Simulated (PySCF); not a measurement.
Cards and structures have been mixed up. Pair them.

Structures:
1. `C#CC[Si@]1(F)C[C@@H](C#N)C1`
2. `FC(C=C)(F)F`
3. `C=C[Si@H]1CC[P@H](=O)CC1`
4. `C=C(F)F`
5. `C1=C(Cl)CCC1`

Card P (geometry GFN2-xTB):
- Rotational constants A, B, C: 7.284, 1.902, 1.558 GHz
- Static isotropic polarisability (B3LYP/def2-SVPD): 71.4 au
- HOMO energy (B3LYP/def2-SVPD): -6.68 eV
- Dipole moment (B3LYP/def2-SVPD): 1.91 D
- Lowest triplet excitation (Tamm–Dancoff) (TDA B3LYP/def2-SVPD): 4.19 eV
- Strongest line among the 8 lowest singlet transitions (TDDFT B3LYP/def2-SVPD): S2 at 6.42 eV (193 nm, f = 0.226)
- Lowest singlet excitation (TDDFT B3LYP/def2-SVPD): 6.09 eV (203 nm, f = 0.002)

Card Q (geometry GFN2-xTB):
* Rotational constants A, B, C: 2.524, 0.678, 0.608 GHz
* HOMO energy (PBE0/pcSseg-1): -7.38 eV
* Isotropic shieldings of nuclei other than C and H, by class (GIAO PBE0/pcSseg-1): 232 (1 O), 379 (1 Si), 311 (1 P) ppm
* Point group: C1
* Dipole moment (PBE0/pcSseg-1): 4.63 D
* 13C chemical shifts (computed TMS as zero) by class (GIAO PBE0/pcSseg-1): 142.8 (1 C), 141.5 (1 C), 29.8 (2 C), 8.4 (2 C) ppm

Card R (geometry GFN2-xTB):
* Rotational constants A, B, C: 1.717, 0.762, 0.588 GHz
* HOMO energy (PBE0/pcSseg-1): -8.03 eV
* Point group: Cs
* 13C chemical shifts (computed TMS as zero) by class (GIAO PBE0/pcSseg-1): 128.1 (1 C), 81.2 (1 C), 75.1 (1 C), 32.9 (2 C), 14.5 (1 C), 7.8 (1 C) ppm
* Isotropic shieldings of nuclei other than C and H, by class (GIAO PBE0/pcSseg-1): -28 (1 N), 330 (1 F), 321 (1 Si) ppm

Card S (geometry GFN2-xTB):
* Rotational constants A, B, C: 5.479, 2.940, 2.867 GHz
* Dipole moment (PBE0/pcSseg-1): 2.51 D
* 13C chemical shifts (computed TMS as zero) by class (GIAO PBE0/pcSseg-1): 135.8 (1 C), 131.8 (1 C), 131.0 (1 C) ppm
* Isotropic shieldings of nuclei other than C and H, by class (GIAO PBE0/pcSseg-1): 255 (3 F) ppm
* HOMO energy (PBE0/pcSseg-1): -8.88 eV

Card T (geometry GFN2-xTB):
- Rotational constants A, B, C: 10.950, 10.419, 5.339 GHz
- Static isotropic polarisability (B3LYP/def2-SVPD): 27.7 au
- Lowest singlet excitation (TDDFT B3LYP/def2-SVPD): 7.09 eV (175 nm, f = 0.036)
- Isotropic shieldings of nuclei other than C and H, by class (GIAO PBE0/pcSseg-1): 247 (2 F) ppm
- Dipole moment (B3LYP/def2-SVPD): 1.46 D
- Strongest line among the 8 lowest singlet transitions (TDDFT B3LYP/def2-SVPD): S2 at 7.91 eV (157 nm, f = 0.343)
- 13C chemical shifts (computed TMS as zero) by class (GIAO PBE0/pcSseg-1): 174.0 (1 C), 66.8 (1 C) ppm

Species are written as SMILES; each is one conformer at its optimised geometry, gas phase, non-relativistic unless stated; the electronic structure was computed with PySCF and density fitting. NMR classes are plain means over equivalent atoms (diastereotopic ones count apart unless rotation or inversion swaps them), as if these changed places fast.

Problem. Which card belongs to which structure?

Solution. P = 5, Q = 3, R = 1, S = 2, T = 4. What ties each card to its structure:
- 1 (card R), C7H8FNSi, monoisotopic mass 153.0 u, 10 heavy atoms: 7 C in 6 classes; the least shielded carbon (128.1 ppm) is a nitrile carbon; an asymmetric top with C = 0.588 GHz, the lowest such constant on the cards.
- 2 (card S), C3H3F3, monoisotopic mass 96.0 u, 6 heavy atoms: 3 C in 3 classes; the least shielded carbon (135.8 ppm) is an alkene CH carbon; an asymmetric top with C = 2.867 GHz; dipole 2.51 D.
- 3 (card Q), C6H13OPSi, monoisotopic mass 160.0 u, 9 heavy atoms: 6 C in 4 classes; point group C1; the least shielded carbon (142.8 ppm) is a terminal =CH2 carbon; an asymmetric top with C = 0.608 GHz; dipole 4.63 D.
- 4 (card T), C2H2F2, monoisotopic mass 64.0 u, 4 heavy atoms: 2 C in 2 classes; the least shielded carbon (174.0 ppm) is a =CF2 carbon; an asymmetric top with C = 5.339 GHz, the highest such constant on the cards; polarisability 27.7 au for 32 electrons; dipole 1.46 D.
- 5 (card P), C5H7Cl, monoisotopic mass 102.0 u, 6 heavy atoms: an asymmetric top with C = 1.558 GHz; polarisability 71.4 au for 54 electrons; dipole 1.91 D.

Wall times: TDDFT B3LYP/def2-SVPD (2 runs, 6 to 13 atoms), 3.8 to 35 s each; PBE0/pcSseg-1 NMR shielding (4 runs, 6 to 22 atoms), 5 to 66 s each. They ran on one thread of Arm Neoverse V1 or Intel Xeon at 2.7 GHz (where recorded). Each time covers all that its run computed. Some hosts were shared with other jobs.
